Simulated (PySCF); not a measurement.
Ga2(mu-OMe)2(Cl)4 (C2H6Cl4Ga2O2), SMILES C[O][Ga]([Cl])[Cl].[O](C)[Ga]([Cl])[Cl] (of the two monomers; the molecule is their bridged dimer), neutral, multiplicity 1.

Geometry: r2SCAN-D4/def2-SVP. The isomer is the one that the SMILES or the coordinates give; other isomers of the formula were not compared. One conformer was computed; it need not be the lowest.

The numbers are results of TDA-PBE/def2-SVP in PySCF, not measurements.

Vertical excitations. Gas-phase values at a fixed geometry. State labels are in the subgroup C2h.

| state | symmetry | energy (eV) | λ (nm) | f | main pairs |
|---|---|---|---|---|---|
| S1 | Bu | 5.44 | 228 | 0.001 | HOMO→LUMO 99 % |
| S2 | Bg | 5.48 | 226 | 0.000 | HOMO−1→LUMO 99 % |
| S3 | Au | 5.62 | 221 | 0.005 | HOMO−2→LUMO 97 % |
| S4 | Ag | 5.62 | 220 | 0.000 | HOMO−3→LUMO 99 % |
| S5 | Bg | 5.77 | 215 | 0.000 | HOMO−5→LUMO 100 % |
| S6 | Au | 5.79 | 214 | 0.069 | HOMO−4→LUMO 95 % |
| T1 | Bu | 5.26 | 236 | 0 | HOMO→LUMO 99 % |
| T2 | Bg | 5.29 | 234 | 0 | HOMO−1→LUMO 99 % |
Triplets are in the Tamm–Dancoff approximation.
